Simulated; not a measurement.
Reaction (formal exchange of groups at the Si–Si bond): `[AlH2][O][SiH2][SiH3]` + `C=CF` → `C=C(F)[SiH2][O][AlH2]` + SiH₄

Computed with an electronic-structure code on PBE0-D4/def2-TZVP structures; ΔE is electronic, products minus reactants. CCSD(T)/CBS is the MP2 limit (def2-TZVPP, def2-QZVPP) plus CCSD(T) − MP2 in def2-TZVPP, frozen cores. This one scheme is used for every species. Functionals use def2-TZVPP. Each species was taken in one conformer, which may not be the lowest. Close contacts that the SMILES don't draw, and that count in the energies: Al···F 2.08 Å in `C=C(F)[SiH2][O][AlH2]`.

```tsv
level	ΔE (kJ/mol)
PBE-D4	-12.6
ωB97M-V	-33.9
CCSD/def2-TZVPP	-26.2
SCS-MP2/def2-QZVPP	-32.6
```

**Question.** What does CCSD(T)/CBS give? (Best estimate.)

**Answer.** The program gave: -29.6 kJ/mol. The listed levels differ from it by 17.0, -4.3, 3.4, -3.0 kJ/mol.

Largest T1 diagnostic among the species: 0.013.

In def2-TZVPP, CCSD(T) changes the Hartree–Fock value by −11.4 kJ/mol (the triples alone add −2.9 kJ/mol) and MP2 changes it by −15.0 kJ/mol. The D4 term adds −6.7 kJ/mol with B3LYP and −3.4 kJ/mol with PBE0; it sums over pairs of atoms, weighted by their polarisabilities, and B3LYP, whose exchange is more repulsive, gets the larger term.

CCSD(T)/CBS has its own doubt, a few kJ/mol and more with outer-core shells, so smaller differences from it don't rank the levels.

B3LYP here is the variant with VWN-RPA as its local correlation; programs differ in this.

Wall-clock times of runs on species here (5 to 12 atoms): PBE-D4/def2-TZVPP single point (4 runs), 0.6 to 3.8 s each; wB97M-V/def2-TZVPP single point (4 runs), 2.2 to 18 s each; PBE0-D4/def2-TZVP relaxation (4 runs), 2 to 47 s each; CCSD(T)/def2-TZVPP single point (4 runs), 1 s to 6.3 min each. They ran on 2 to 4 threads of Arm Neoverse V1 (where recorded). Some hosts were shared, and the program was a development build.
